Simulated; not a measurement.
Values are calculated unless marked as measured or tabulated.
Neutral lawrencium inside a hard spherical wall (all orbitals vanish at R), configuration held at [Rn] 5f14 7s2 7p1 and not refilled when levels cross. Level of theory: scalar-relativistic Kohn-Sham, PBE, spin-unpolarised, spherical densities, point nucleus (a radial shooting solver on a logarithmic mesh with Libxc functionals). Eigenvalues in eV, with the zero of energy where the potential of the charges vanishes at infinity; a dash marks a level that is unbound or too diffuse for the functional's potential to be trusted. A positive occupied level is held by the wall or, in an anion where self-interaction has pushed it up, behind a barrier. The pressure on the wall is -dE/dV.

| R (bohr) | E (hartree) | kinetic (hartree) | e(6p) | e(5f) | e(7s) | e(6d, empty) | e(7p) | e(6f, empty) | pressure (GPa) |
|---|---|---|---|---|---|---|---|---|---|
| free | -37549.2144 | 47051.544 | -32.350 | -14.325 | -6.574 | -2.952 | -1.897 | - | 0 |
| 20 | -37549.2144 | 47051.544 | -32.349 | -14.324 | -6.573 | -2.951 | -1.896 | 1.079 | < 0.0001 |
| 12 | -37549.2128 | 47051.554 | -32.224 | -14.198 | -6.472 | -2.841 | -1.783 | 2.713 | 0.0177 |
| 7 | -37549.1514 | 47051.862 | -30.727 | -12.676 | -5.306 | -1.514 | 0.238 | 8.291 | 2.53 |
| 4 | -37548.0582 | 47056.272 | -23.407 | -4.799 | 5.550 | 7.102 | 19.018 | 30.048 | 198 |
| 3.5 | -37547.0636 | 47060.150 | -19.683 | -0.584 | 13.930 | 12.440 | 32.228 | 41.347 | 541 |
| 2 | -37521.6616 | 47153.280 | 39.951 | 55.080 | 170.11 | 98.083 | 233.72 | 176.47 | 35800 |

Timing: 7 timed runs behind this took 0.16 to 0.2 s of wall time each (median 0.17 s), on one thread (processor not recorded).
